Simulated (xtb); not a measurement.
F$_{6}$Zr, charge -2, triplet, geometry from GFN2-xTB of the parent state (such geometries of metal compounds can be far from the true shape) (another spin typed on purpose, not shown lowest); xtb with GFN2-xTB.

Input for xtb:
```
$ xtb mol.xyz --gfn 2 --chrg -2 --uhf 2 --json

# file mol.xyz
7

Zr     0.00000000    -0.00000000    -0.00000000
F      1.22184299    -0.51618369    -1.47939569
F     -1.22184299     0.51618369     1.47939569
F     -1.23887202     0.83032195    -1.31290482
F     -0.95929835    -1.72976223    -0.18875067
F      0.95929835     1.72976223     0.18875067
F      1.23887202    -0.83032195     1.31290482
```

What the program printed (banner, timings and long lists left out):

```
   ID    Z sym.   atoms
    1   40 Zr     1
    2    9 F      2-7

           -------------------------------------------------
          |                Calculation Setup                |
           -------------------------------------------------

           -------------------------------------------------
          |                 G F N 2 - x T B                 |
           -------------------------------------------------

          ...................................................
          :                      SETUP                      :
          :.................................................:
          :  # basis functions                  34          :
          :  # atomic orbitals                  33          :
          :  # shells                           15          :
          :  # electrons                        48          :
          :  max. iterations                   250          :
          :  Hamiltonian                  GFN2-xTB          :
          :  restarted?                      false          :
          :  GBSA solvation                  false          :
          :  PC potential                    false          :
          :  electronic temp.          300.0000000     K    :
          :  accuracy                    1.0000000          :
          :  -> integral cutoff          0.2500000E+02      :
          :  -> integral neglect         0.1000000E-07      :
          :  -> SCF convergence          0.1000000E-05 Eh   :
          :  -> wf. convergence          0.1000000E-03 e    :
          :  Broyden damping             0.4000000          :
          :  net charge                         -2          :
          :  unpaired electrons                  2          :
          ...................................................

 iter      E             dE          RMSdq      gap      omega  full diag
   1    -30.7127032 -0.307127E+02  0.621E+00    0.00       0.0  T
   2    -30.8128108 -0.100108E+00  0.317E+00    0.00       1.0  T
   3    -30.8169082 -0.409744E-02  0.136E+00    0.00       1.0  T
   4    -30.8169722 -0.639542E-04  0.160E-01    0.00       1.0  T
   5    -30.8170170 -0.448838E-04  0.449E-02    0.00       1.0  T
   6    -30.8170177 -0.664176E-06  0.103E-02    0.00       3.7  T
   7    -30.8170131  0.455985E-05  0.244E-02    0.00       1.6  T
   8    -30.8170178 -0.466439E-05  0.318E-03    0.00      11.9  T
   9    -30.8170178 -0.998912E-08  0.147E-03    0.00      25.8  T
[...]
         :: total energy             -30.793190431086 Eh    ::
[...]
                  HL-Gap            0.0000000 Eh            0.0000 eV
             Fermi-level            0.0294057 Eh            0.8002 eV

     #   Z          covCN         q      C6AA      α(0)
     1  40 Zr       3.838     0.925   104.451    24.593
     2   9 F        0.640    -0.488    14.709     4.526
     3   9 F        0.640    -0.488    14.709     4.526
     4   9 F        0.640    -0.488    14.709     4.526
     5   9 F        0.640    -0.488    14.709     4.526
     6   9 F        0.640    -0.488    14.709     4.526
     7   9 F        0.640    -0.488    14.709     4.526

 Mol. C6AA /au·bohr⁶  :       1002.000083
 Mol. C8AA /au·bohr⁸  :      45982.672747
 Mol. α(0) /au        :         51.748472

Wiberg/Mayer (AO) data.
largest (>0.10) Wiberg bond orders for each atom

 ---------------------------------------------------------------------------
     #   Z sym  total        # sym  WBO       # sym  WBO       # sym  WBO
 ---------------------------------------------------------------------------
     1  40 Zr   3.153 --     3 F    0.526     6 F    0.526     7 F    0.526
                             4 F    0.526     5 F    0.526     2 F    0.526
     2   9 F    0.624 --     1 Zr   0.526
     3   9 F    0.624 --     1 Zr   0.526
     4   9 F    0.624 --     1 Zr   0.526
     5   9 F    0.624 --     1 Zr   0.526
     6   9 F    0.624 --     1 Zr   0.526
     7   9 F    0.624 --     1 Zr   0.526
 ---------------------------------------------------------------------------

Topologies differ in total number of bonds
Writing topology from bond orders to xtbtopo.mol

molecular dipole:
                 x           y           z       tot (Debye)
 q only:       -0.000      -0.000       0.000
   full:       -0.000      -0.000       0.000       0.000
molecular quadrupole (traceless):
                xx          xy          yy          xz          yz          zz
 q only:        0.000       0.000      -0.000      -0.000      -0.000       0.000
  q+dip:        0.000       0.000      -0.000      -0.000      -0.000       0.000
   full:        0.000      -0.000      -0.000       0.000      -0.000       0.000

           -------------------------------------------------
          | TOTAL ENERGY              -30.793190431086 Eh   |
          | GRADIENT NORM               0.047167436915 Eh/α |
          | HOMO-LUMO GAP               0.000000009724 eV   |
           -------------------------------------------------

normal termination of xtb
```
